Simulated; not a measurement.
Born–Oppenheimer molecular dynamics of CH$_{5}$AlCl$_{2}$Si (10 atoms, charge 0, multiplicity 1). It starts from a relaxed structure.

Method: RKS B3LYP-D4/STO-3G.

- ensemble: NVE (velocity Verlet)
- time step: 0.5 fs
- steps asked: 263
- starting velocities drawn for: 500 K
- masses: H 2.014 u
- seed: 685705

Frames 2.5 fs apart, positions in Å, forces in eV/Å.

Velocities at 0.0 fs (Å/ps):

```
C 0.02 7.67 -2.59
Si 3.17 1.33 6.19
Al -5.74 0.13 -4.92
Cl 1.93 -2.45 -1.68
Cl 1.03 -0.29 3.08
H 11.82 -13.00 0.83
H -1.96 0.52 -13.15
H 6.99 19.81 3.28
H -28.71 -14.24 2.84
H -7.71 -10.89 -23.19
```

```xyz
10
Properties=species:S:1:pos:R:3:forces:R:3 time_fs=0.0 energy_less_start_eV=0.000 T=500
C -0.763 0.218 1.387 -0.02 0.00 -0.01
Si 0.278 0.783 -0.076 0.00 0.00 0.01
Al 0.662 -0.934 -1.549 0.02 -0.01 0.02
Cl -0.053 -2.865 -1.215 0.00 0.00 -0.01
Cl 1.771 -0.727 -3.301 -0.01 0.01 0.00
H -0.273 -0.590 1.944 0.00 0.01 0.00
H -0.939 1.046 2.086 0.01 0.00 0.00
H -1.743 -0.153 1.060 0.01 0.00 0.01
H -0.398 1.873 -0.745 0.00 0.00 -0.01
H 1.541 1.298 0.412 -0.01 0.00 -0.01
10
Properties=species:S:1:pos:R:3:forces:R:3 time_fs=2.5 energy_less_start_eV=0.126 T=379
C -0.762 0.236 1.381 1.58 -1.62 0.70
Si 0.286 0.786 -0.061 -1.46 -0.48 -1.27
Al 0.647 -0.934 -1.561 -0.07 0.11 0.38
Cl -0.048 -2.871 -1.219 -0.02 0.00 -0.03
Cl 1.774 -0.728 -3.293 0.07 0.03 -0.16
H -0.248 -0.615 1.942 -0.87 1.25 -0.61
H -0.944 1.051 2.057 0.06 0.67 0.78
H -1.730 -0.106 1.066 -0.80 -0.49 -0.40
H -0.468 1.837 -0.738 0.37 -0.09 0.11
H 1.527 1.274 0.356 1.14 0.62 0.51
10
Properties=species:S:1:pos:R:3:forces:R:3 time_fs=5.0 energy_less_start_eV=0.185 T=322
C -0.753 0.246 1.378 0.90 -1.29 0.92
Si 0.290 0.788 -0.048 -1.74 -0.62 -2.01
Al 0.633 -0.933 -1.572 -0.13 0.20 0.69
Cl -0.043 -2.877 -1.223 -0.04 0.00 -0.04
Cl 1.777 -0.729 -3.286 0.13 0.05 -0.30
H -0.247 -0.606 1.924 -0.84 1.05 -0.31
H -0.946 1.074 2.050 0.25 0.36 0.67
H -1.738 -0.073 1.061 -0.41 -0.49 -0.37
H -0.527 1.799 -0.727 0.62 -0.04 0.15
H 1.545 1.267 0.315 1.26 0.79 0.59
10
Properties=species:S:1:pos:R:3:forces:R:3 time_fs=7.5 energy_less_start_eV=0.195 T=312
C -0.741 0.251 1.380 -1.31 0.69 0.51
Si 0.291 0.789 -0.040 -0.52 -0.39 -2.08
Al 0.618 -0.932 -1.582 -0.15 0.23 0.90
Cl -0.038 -2.883 -1.227 -0.05 0.02 -0.05
Cl 1.780 -0.729 -3.279 0.18 0.06 -0.39
H -0.270 -0.570 1.899 0.01 -0.48 0.75
H -0.941 1.105 2.061 0.45 -0.54 0.01
H -1.756 -0.054 1.046 0.65 -0.18 -0.01
H -0.568 1.760 -0.712 0.65 0.18 0.06
H 1.597 1.283 0.291 0.09 0.41 0.30
10
Properties=species:S:1:pos:R:3:forces:R:3 time_fs=10.0 energy_less_start_eV=0.304 T=207
C -0.735 0.259 1.385 -2.21 1.79 0.08
Si 0.291 0.789 -0.036 0.87 -0.22 -1.83
Al 0.603 -0.931 -1.590 -0.11 0.22 1.01
Cl -0.034 -2.889 -1.232 -0.07 0.04 -0.06
Cl 1.783 -0.730 -3.273 0.19 0.07 -0.43
H -0.292 -0.546 1.895 0.59 -1.53 1.38
H -0.923 1.123 2.073 0.40 -0.84 -0.27
H -1.757 -0.040 1.030 0.97 0.00 0.22
H -0.590 1.726 -0.695 0.49 0.50 -0.13
H 1.652 1.311 0.275 -1.12 -0.04 0.03
10
Properties=species:S:1:pos:R:3:forces:R:3 time_fs=12.5 energy_less_start_eV=0.278 T=232
C -0.738 0.274 1.390 -0.45 -0.04 0.70
Si 0.293 0.788 -0.036 1.48 -0.20 -1.52
Al 0.588 -0.929 -1.595 -0.03 0.16 1.02
Cl -0.029 -2.895 -1.236 -0.08 0.08 -0.07
Cl 1.786 -0.730 -3.268 0.16 0.08 -0.41
H -0.300 -0.562 1.929 -0.03 -0.27 0.44
H -0.894 1.117 2.079 0.06 -0.20 0.09
H -1.731 -0.027 1.020 0.17 -0.06 0.13
H -0.598 1.707 -0.682 0.31 0.73 -0.31
H 1.676 1.338 0.261 -1.60 -0.28 -0.07
10
Properties=species:S:1:pos:R:3:forces:R:3 time_fs=15.0 energy_less_start_eV=0.283 T=227
C -0.744 0.289 1.399 1.64 -2.01 1.17
Si 0.297 0.788 -0.040 0.99 -0.25 -1.27
Al 0.572 -0.926 -1.599 0.11 0.06 0.92
Cl -0.025 -2.901 -1.241 -0.09 0.14 -0.07
Cl 1.790 -0.730 -3.263 0.09 0.08 -0.34
H -0.309 -0.586 1.976 -0.61 1.06 -0.63
H -0.864 1.106 2.088 -0.30 0.65 0.60
H -1.701 -0.016 1.014 -0.91 -0.19 -0.07
H -0.596 1.710 -0.679 0.29 0.69 -0.32
H 1.653 1.357 0.245 -1.22 -0.23 0.00
10
Properties=species:S:1:pos:R:3:forces:R:3 time_fs=17.5 energy_less_start_eV=0.223 T=285
C -0.742 0.295 1.413 1.66 -1.89 0.94
Si 0.304 0.786 -0.046 -0.45 -0.38 -1.13
Al 0.557 -0.924 -1.600 0.28 -0.06 0.74
Cl -0.021 -2.906 -1.246 -0.10 0.19 -0.07
Cl 1.794 -0.731 -3.259 -0.01 0.08 -0.23
H -0.335 -0.582 2.006 -0.44 0.99 -0.78
H -0.841 1.112 2.113 -0.42 0.57 0.35
H -1.695 -0.010 1.006 -0.84 -0.01 0.12
H -0.584 1.732 -0.684 0.40 0.38 -0.17
H 1.596 1.371 0.229 -0.06 0.13 0.21
10
Properties=species:S:1:pos:R:3:forces:R:3 time_fs=20.0 energy_less_start_eV=0.211 T=297
C -0.733 0.292 1.432 -0.06 0.14 -0.07
Si 0.309 0.784 -0.054 -2.01 -0.53 -0.94
Al 0.543 -0.922 -1.599 0.48 -0.20 0.49
Cl -0.017 -2.912 -1.251 -0.12 0.24 -0.06
Cl 1.798 -0.731 -3.255 -0.12 0.07 -0.10
H -0.371 -0.552 2.015 0.31 -0.41 0.03
H -0.831 1.133 2.147 -0.33 -0.23 -0.45
H -1.712 -0.003 1.003 0.15 0.34 0.62
H -0.561 1.766 -0.695 0.46 0.00 0.02
H 1.538 1.389 0.220 1.23 0.57 0.45
10
Properties=species:S:1:pos:R:3:forces:R:3 time_fs=22.5 energy_less_start_eV=0.279 T=232
C -0.724 0.290 1.450 -1.26 1.82 -1.10
Si 0.311 0.781 -0.065 -2.24 -0.25 -0.41
Al 0.529 -0.920 -1.598 0.68 -0.35 0.21
Cl -0.013 -2.917 -1.256 -0.14 0.29 -0.05
Cl 1.802 -0.730 -3.251 -0.23 0.06 0.03
H -0.400 -0.533 2.025 0.89 -1.58 0.79
H -0.830 1.148 2.168 -0.15 -0.66 -0.83
H -1.726 0.013 1.018 0.70 0.43 0.82
H -0.525 1.800 -0.705 0.34 -0.24 0.10
H 1.513 1.422 0.223 1.42 0.48 0.45
10
Properties=species:S:1:pos:R:3:forces:R:3 time_fs=25.0 energy_less_start_eV=0.200 T=307
C -0.720 0.296 1.464 -0.55 0.68 -0.76
Si 0.308 0.777 -0.076 -1.06 0.52 0.43
Al 0.517 -0.919 -1.596 0.85 -0.50 -0.07
Cl -0.009 -2.921 -1.261 -0.15 0.31 -0.03
Cl 1.805 -0.730 -3.247 -0.34 0.06 0.15
H -0.403 -0.556 2.054 0.53 -0.49 0.05
H -0.834 1.146 2.167 0.00 -0.25 -0.44
H -1.722 0.041 1.056 0.25 0.18 0.49
H -0.479 1.828 -0.712 0.05 -0.25 0.04
H 1.528 1.468 0.239 0.42 -0.26 0.15
10
Properties=species:S:1:pos:R:3:forces:R:3 time_fs=27.5 energy_less_start_eV=0.282 T=228
C -0.719 0.304 1.473 0.89 -1.24 -0.21
Si 0.303 0.774 -0.087 0.17 1.14 1.22
Al 0.507 -0.919 -1.594 0.99 -0.61 -0.28
Cl -0.006 -2.925 -1.266 -0.17 0.32 -0.02
Cl 1.808 -0.730 -3.243 -0.42 0.06 0.24
H -0.392 -0.593 2.085 -0.02 1.09 -0.94
H -0.838 1.138 2.153 0.16 0.59 0.36
H -1.711 0.073 1.107 -0.74 -0.24 -0.10
H -0.432 1.848 -0.718 -0.28 -0.11 -0.10
H 1.556 1.506 0.260 -0.59 -0.99 -0.17
```

Of the whole run (132 fs, mean temperature of the second half 238 K): The conserved energy stayed within 0.17 meV per atom of its start (net change 0.1 meV per atom), so the integration is sound. The temperature averaged 0.48 of the 500 K drawn at the start: a run that starts near a minimum puts about half its kinetic energy into the potential. A run of 0.13 ps of so small a system gives no equilibrium averages. Limits of this set-up: minimal basis.

Time of the run: 7.9 min on 1 thread of Arm Neoverse V1, with other jobs on the host, peak memory 0.1 GiB.
